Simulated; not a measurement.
Reactions of CH4BrClOSi, SMILES `C[Si](O)(Cl)Br`.

Gas-phase electronic energies from the program, PBE0-D4/def2-TZVP geometries. CBS: MP2 limit from def2 TZ/QZ plus the TZ coupled-cluster correction, frozen cores. This one scheme is used for every species. For Br, Ge outer-core shells are correlated without core-valence functions, which leaves a few kJ/mol of doubt a bond. Scalar relativity is left out up to krypton. One conformer a species, not always the lowest.

Task: Order these by ΔE at CCSD(T)/CBS, lowest first. (An estimate is asked.)
A. `C[Si](O)(Cl)Br` + `NCSS` → `CNCSS` + `O[SiH](Cl)Br`
B. `C[Si](O)(Cl)Br` + `[NH2][Al]([F])[Br]` → `C[NH][Al]([F])[Br]` + `O[SiH](Cl)Br`
C. `C[Si](O)(Cl)Br` + `[CH3][Ge]([F])([F])[F]` → `C[Si](O)(F)Cl` + `[CH3][Ge]([F])([F])[Br]`
D. `C[Si](O)(Cl)Br` + `[CH3][Ge]([F])([F])[Br]` → `C[Si](C)(O)Cl` + `[F][Ge]([F])([Br])[Br]`
E. `C[Si](O)(Cl)Br` + `ClCCl` → `C[SiH](Cl)Br` + `OC(Cl)Cl`
F. `C[Si](O)(Cl)Br` + `COCO` → `C[SiH](O)Br` + `COC(O)Cl`
G. `C[Si](O)(Cl)Br` + `OC[SiH](O)F` → `C[Si](O)(O)Br` + `O[SiH](F)CCl`
H. `C[Si](O)(Cl)Br` + `BN[SiH2]Cl` → `O[SiH](Cl)Br` + `BN[SiH](C)Cl`

Result: C (-64.5 kJ/mol), G (-49.3 kJ/mol), H (+5.8 kJ/mol), D (+42.7 kJ/mol), A (+85.5 kJ/mol), B (+103.4 kJ/mol), F (+155.6 kJ/mol), E (+172.1 kJ/mol).

Largest T1 diagnostic: 0.012, for `[CH3][Ge]([F])([F])[F]`.

Wall times of runs on species here: PBE0-D4/def2-TZVP vibrational analysis (19 runs), 12 s to 5.1 min each. They ran on 2 to 4 threads of various AMD EPYC, Arm Neoverse and Intel Xeon processors (where recorded), plus one NVIDIA H100 GPU for one of the runs. Some shared hosts and GPUs; development build.
